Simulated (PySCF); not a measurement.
Someone meant to run HF/6-31G, IEF-PCM(water) (PySCF) on C₃H₇O₃ (SMILES COC(=O)[OH+]C), charge +1, singlet, geometry from GFN2-xTB.

The PySCF input:
```python
from pyscf import gto, scf, solvent

mol = gto.M(
    atom='''
C     2.43585417    0.25820039   -0.30187887
O     1.06923049   -0.07999695   -0.64736465
C     0.15989273    0.05261656    0.22457531
O     0.01849444    0.43871794    1.31064734
O    -1.12080091   -0.53795150   -0.47714864
C    -2.39916201   -0.13617669    0.07708699
H     2.48167924    0.75994961    0.66350203
H     3.00919852   -0.66826957   -0.27987215
H     2.80800655    0.90597268   -1.09420875
H    -1.09012085   -0.44881684   -1.45238270
H    -2.29283014   -0.11441944    1.16188248
H    -2.70200913    0.84609141   -0.28379641
H    -3.12882563   -0.89450545   -0.20289748
''',
    basis='6-31g',
    charge=1,
    verbose=4,
)

mf = scf.RHF(mol)
mf.PCM()
mf.kernel()
```

Output, abridged:

```
PySCF version 2.14.0

[INPUT] verbose = 4
[INPUT] num. atoms = 13
[INPUT] num. electrons = 48
[INPUT] charge = 1
[INPUT] spin (= nelec alpha-beta = 2S) = 0
[INPUT] symmetry False subgroup None
[INPUT] Mole.unit = angstrom
[INPUT] Symbol           X                Y                Z      unit          X                Y                Z       unit  Magmom
[INPUT]  1 C      2.435854170000   0.258200390000  -0.301878870000 AA    4.603097260680   0.487928022356  -0.570468387093 Bohr   0.0
[INPUT]  2 O      1.069230490000  -0.079996950000  -0.647364650000 AA    2.020552790135  -0.151172326301  -1.223341891225 Bohr   0.0
[INPUT]  3 C      0.159892730000   0.052616560000   0.224575310000 AA    0.302153469009   0.099430888017   0.424385830239 Bohr   0.0
[INPUT]  4 O      0.018494440000   0.438717940000   1.310647340000 AA    0.034949426427   0.829056752533   2.476764518490 Bohr   0.0
[INPUT]  5 O     -1.120800910000  -0.537951500000  -0.477148640000 AA   -2.118006760063  -1.016581003299  -0.901680250309 Bohr   0.0
[INPUT]  6 C     -2.399162010000  -0.136176690000   0.077086990000 AA   -4.533759127361  -0.257336648650   0.145673298867 Bohr   0.0
[INPUT]  7 H      2.481679240000   0.759949610000   0.663502030000 AA    4.689694092619   1.436096631370   1.253837119793 Bohr   0.0
[INPUT]  8 H      3.009198520000  -0.668269570000  -0.279872150000 AA    5.686561057247  -1.262846464681  -0.528881713393 Bohr   0.0
[INPUT]  9 H      2.808006550000   0.905972680000  -1.094208750000 AA    5.306363335485   1.712040241538  -2.067754860603 Bohr   0.0
[INPUT] 10 H     -1.090120850000  -0.448816840000  -1.452382700000 AA   -2.060029849178  -0.848140907693  -2.744605531056 Bohr   0.0
[INPUT] 11 H     -2.292830140000  -0.114419440000   1.161882480000 AA   -4.332821014748  -0.216221404926   2.195639676130 Bohr   0.0
[INPUT] 12 H     -2.702009130000   0.846091410000  -0.283796410000 AA   -5.106057241774   1.598881041247  -0.536297490035 Bohr   0.0
[INPUT] 13 H     -3.128825630000  -0.894505450000  -0.202897480000 AA   -5.912623532220  -1.690370317431  -0.383420668564 Bohr   0.0

nuclear repulsion = 258.382697852918
number of shells = 44
number of NR pGTOs = 160
number of NR cGTOs = 68
basis = 6-31g
ecp = {}

******** <class 'pyscf.scf.hf.RHF'> ********
method = RHF
initial guess = minao
damping factor = 0
level_shift factor = 0
DIIS = <class 'pyscf.scf.diis.CDIIS'>
diis_start_cycle = 1
diis_space = 8
diis_damp = 0
SCF conv_tol = 1e-09
SCF conv_tol_grad = None
SCF max_cycles = 50
direct_scf = True
direct_scf_tol = 1e-13
Set gradient conv threshold to 3.16228e-05
Initial guess from minao.
init E= -343.423519381837
  HOMO = -0.371191345498171  LUMO = 0.089939359951233  gap/eV = 12.54801
cycle= 1 E= -341.595632527137  delta_E= 1.83  |g|= 0.868  |ddm|= 3.22
  HOMO = -0.685456189954766  LUMO = -0.127549043871078  gap/eV = 15.18143
cycle= 2 E= -341.71963354409  delta_E= -0.124  |g|= 0.663  |ddm|= 1.44
  HOMO = -0.699817133171535  LUMO = -0.0642428005046054  gap/eV = 17.29486
cycle= 3 E= -341.802029472488  delta_E= -0.0824  |g|= 0.106  |ddm|= 0.563
  HOMO = -0.686944483481243  LUMO = -0.0336457606308754  gap/eV = 17.77716
cycle= 4 E= -341.804681187969  delta_E= -0.00265  |g|= 0.0353  |ddm|= 0.106
  HOMO = -0.683755333891591  LUMO = -0.0324434507005389  gap/eV = 17.72310
cycle= 5 E= -341.805074261085  delta_E= -0.000393  |g|= 0.011  |ddm|= 0.0442
  HOMO = -0.685555050890718  LUMO = -0.0339633864404063  gap/eV = 17.73071
cycle= 6 E= -341.80513723653  delta_E= -6.3e-05  |g|= 0.0051  |ddm|= 0.0168
  HOMO = -0.684559976953503  LUMO = -0.033380132698853  gap/eV = 17.71951
cycle= 7 E= -341.805160538074  delta_E= -2.33e-05  |g|= 0.00161  |ddm|= 0.0151
  HOMO = -0.684472145970343  LUMO = -0.0331363026547105  gap/eV = 17.72375
cycle= 8 E= -341.805162481388  delta_E= -1.94e-06  |g|= 0.000773  |ddm|= 0.00389
  HOMO = -0.684429354389875  LUMO = -0.0331525547104383  gap/eV = 17.72214
cycle= 9 E= -341.805162809203  delta_E= -3.28e-07  |g|= 0.000172  |ddm|= 0.00175
  HOMO = -0.68443752859363  LUMO = -0.0331999544901578  gap/eV = 17.72108
cycle= 10 E= -341.805162829474  delta_E= -2.03e-08  |g|= 4.74e-05  |ddm|= 0.000404
  HOMO = -0.684435431115142  LUMO = -0.033192468557881  gap/eV = 17.72122
cycle= 11 E= -341.805162830768  delta_E= -1.29e-09  |g|= 1.52e-05  |ddm|= 9.45e-05
  HOMO = -0.68443790379603  LUMO = -0.033196478705884  gap/eV = 17.72118
cycle= 12 E= -341.805162830905  delta_E= -1.37e-10  |g|= 2.75e-06  |ddm|= 3.54e-05
  HOMO = -0.684437888406596  LUMO = -0.0331960483627798  gap/eV = 17.72119
Extra cycle  E= -341.805162830909  delta_E= -3.87e-12  |g|= 1.3e-06  |ddm|= 5.01e-06
converged SCF energy = -341.805162830909
```

Q: Find the mistake and give the fix.

A: mf.PCM() returns a new object, which wasn't kept. The run ends without an error, but with the wrong result: -341.80516 Eh against -341.90616 Eh for the correct input (63.4 kcal/mol). Mend: mf = mf.PCM().
```diff
 mf = scf.RHF(mol)
-mf.PCM()
+mf = mf.PCM()
+mf.with_solvent.method = 'IEF-PCM'
+mf.with_solvent.eps = 78.3553
 mf.kernel()
```
